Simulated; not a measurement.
Which is lower?

The two ends of one reaction step of CH4F2OSi, closed shell (PBE0-D4/def2-TZVP).

A:

```json
{"atom": "Si1", "x (Å)": "-1.2037", "y (Å)": "0.4857", "z (Å)": "0.2746"}
{"atom": "O2", "x (Å)": "0.3415", "y (Å)": "0.6509", "z (Å)": "-0.1335"}
{"atom": "C3", "x (Å)": "1.3049", "y (Å)": "-0.3714", "z (Å)": "-0.3087"}
{"atom": "H4", "x (Å)": "1.4489", "y (Å)": "-0.9359", "z (Å)": "0.6164"}
{"atom": "F5", "x (Å)": "-1.9733", "y (Å)": "-0.4284", "z (Å)": "-0.7675"}
{"atom": "F6", "x (Å)": "-1.3482", "y (Å)": "-0.2534", "z (Å)": "1.6699"}
{"atom": "H7", "x (Å)": "-1.8239", "y (Å)": "1.8093", "z (Å)": "0.3388"}
{"atom": "H8", "x (Å)": "2.2475", "y (Å)": "0.1012", "z (Å)": "-0.5848"}
{"atom": "H9", "x (Å)": "1.0061", "y (Å)": "-1.0580", "z (Å)": "-1.1053"}
```

B:

```
9
angstrom
Si -1.1681 0.0444 0.9573
O 1.2064 0.6294 -0.2415
C 1.5533 0.0028 -1.2045
H -0.1041 -0.2439 1.9312
F -1.1155 -1.0014 -0.2474
F -2.5487 -0.2569 1.6981
H -1.2673 1.4172 0.4387
H 2.5119 0.2177 -1.7112
H 0.9322 -0.8093 -1.6207
```

Program: an electronic-structure code. Basis: def2-TZVPP. Cores are frozen in the correlated methods. B3LYP uses VWN-RPA correlation.

Task: Which structure is lower at CCSD(T), and by how much? (To be estimated.)

Result: The calculation gives: A, by 2.120 eV (electronic energy, against the other). By their contacts, A is CH₄F₂OSi ([CH3][O][SiH]([F])[F]) and B is a complex of SiH₂F₂ ([F][SiH2][F]) + CH₂O ([CH2][O]).

All methods give the same order:

| method | E(B) − E(A) (eV) |
| --- | --- |
| SPW92 | 2.406 |
| PBE-D4 | 2.064 |
| BLYP-D4 | 1.929 |
| r2SCAN-D4 | 2.226 |
| B97M-V | 2.176 |
| PBE0-D4 | 2.235 |
| B3LYP-D4 | 2.092 |
| r2SCAN0-D4 | 2.337 |
| BHLYP-D4 | 2.249 |
| CAM-B3LYP-D4 | 2.199 |
| wB97X-V | 2.177 |
| wB97M-V | 2.158 |
| B2PLYP | 2.110 |
| PBE-QIDH | 2.313 |
| RPA on PBE | 1.978 |
| HF | 2.135 |
| MP2 | 2.206 |
| CCSD | 2.158 |
| CCSD(T) | 2.120 |

The T1 diagnostic stays at or below 0.014.

Labels in which every atom is bracketed show which atoms are joined, not bond orders.

For scale, one of the runs: CCSD(T)/def2-TZVPP, 222 basis functions, launched by `dft run in.yaml --threads 4 --pin off --events-out ev --progress --plain --max-ram 9574MiB`. Time: 110 s of wall clock on 4 CPU threads of an Arm Neoverse V1; the host was shared. Peak host memory: 3.7 GiB.
